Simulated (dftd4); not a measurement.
Cl2Te, charge -1, doublet, geometry from GFN2-xTB (a state made from the parent by changing its charge; the spin is typed, not shown lowest).

Input for dftd4:
```
$ dftd4 mol.xyz --func bp86 --charge -1 --json dftd4.json --noedisp --property

# file mol.xyz
3

Te    -0.00248112     0.00245025     0.12822818
Cl     1.61679764     1.97015479    -0.20262164
Cl    -1.60920833    -1.97764968    -0.18960572
```

**Question.** What does this run give for the dispersion energy, partial charges in atom order?

**Answer.** 
```json
{
 "dispersion_energy": "-3.21 kcal/mol",
 "partial_charges_in_atom_order": "Te1 -0.24, Cl2 -0.38, Cl3 -0.38"
}
```
